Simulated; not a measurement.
Computed with frozen-core CCSD(T)/def2-SVP // B3LYP-D3(BJ)/def2-SVP run with an electronic-structure code.

Input:
```yaml
crystal:
  periodic: [false, false, false]
  atoms:
    - { symbol: Si, position_ang: [0.53083, -0.02466, -0.05713] }
    - { symbol: Si, position_ang: [0.363628, -2.342331, -1.737595] }
    - { symbol: Si, position_ang: [-1.480063, -0.187362, -2.095152] }
    - { symbol: Si, position_ang: [-1.659601, -1.853218, 0.22077] }
    - { symbol: O, position_ang: [1.316133, -1.260495, -0.885326] }
    - { symbol: O, position_ang: [-0.40457, 0.750891, -1.220782] }
    - { symbol: O, position_ang: [-0.571242, -0.806619, 0.941556] }
    - { symbol: O, position_ang: [-2.443648, -0.949064, -0.953994] }
    - { symbol: O, position_ang: [-0.723627, -2.961488, -0.621463] }
    - { symbol: O, position_ang: [-0.554674, -1.405683, -2.782347] }
    - { symbol: H, position_ang: [1.137851, -3.378943, -2.423534] }
    - { symbol: H, position_ang: [-2.24824, 0.576751, -3.080312] }
    - { symbol: H, position_ang: [-2.578245, -2.481837, 1.172141] }
    - { symbol: C, position_ang: [1.664925, 1.124342, 0.840864] }
    - { symbol: C, position_ang: [0.928647, 2.334025, 1.346299] }
    - { symbol: C, position_ang: [0.597953, 2.553725, 2.621579] }
    - { symbol: H, position_ang: [2.46764, 1.404305, 0.1365] }
    - { symbol: H, position_ang: [2.129724, 0.5586, 1.665208] }
    - { symbol: H, position_ang: [0.617253, 3.054343, 0.580851] }
    - { symbol: H, position_ang: [0.8744, 1.851989, 3.415219] }
    - { symbol: H, position_ang: [0.035024, 3.442729, 2.91685] }
basis:
  gaussian: { orbitals: def2-SVP }
correlation:
  method: ccsd_t
```

Output:

```
Functional definition: HF
2272 factors; integrals over basis functions are off by at most 1.2e-3 eV
mean field evaluation 1: about -46872.9935 eV, gradient 7.2e1 eV
mean field evaluation 2: about -46873.0024 eV, gradient 7.2e1 eV
mean field evaluation 4: about -46883.6238 eV, gradient 5.1e0 eV
mean field evaluation 8: about -46883.7094 eV, gradient 2.6e-4 eV
mean field evaluation 16: about -46883.6984 eV, gradient 2.3e-1 eV
mean field -46883.70938439 eV, -1722.9445409569 hartree, gradient 1.8e-6 eV, S^2 0.000000; 0 other end points of the search recorded, 0 dependent functions left out
29 core orbitals not correlated
reference -46883.70938439 eV, -1722.9445409569 hartree; 36, 36 occupied and 173, 173 virtual orbitals, 2272 factors
second order -49.78787643 eV of doubles, -0.00000000 eV of singles
cycle   1  -50.01683308 eV  change   -2.3e-1 eV  update   1.7e-1
cycle   2  -51.30027142 eV  change    -1.3e0 eV  update   4.9e-2
cycle   3  -51.62677339 eV  change   -3.3e-1 eV  update   2.5e-2
cycle   4  -51.60752353 eV  change    1.9e-2 eV  update   5.2e-3
cycle   5  -51.60644597 eV  change    1.1e-3 eV  update   2.1e-3
cycle   6  -51.60794568 eV  change   -1.5e-3 eV  update   5.7e-4
cycle   7  -51.60766589 eV  change    2.8e-4 eV  update   2.0e-4
cycle   8  -51.60753580 eV  change    1.3e-4 eV  update   5.6e-5
cycle   9  -51.60754128 eV  change   -5.5e-6 eV  update   1.9e-5
perturbative correction -1.50038198 eV, -0.0551380206 hartree
Total energy: -46936.81730765 eV, -1724.8962211388 hartree
```

Cost: around 26 core-minutes (rough).
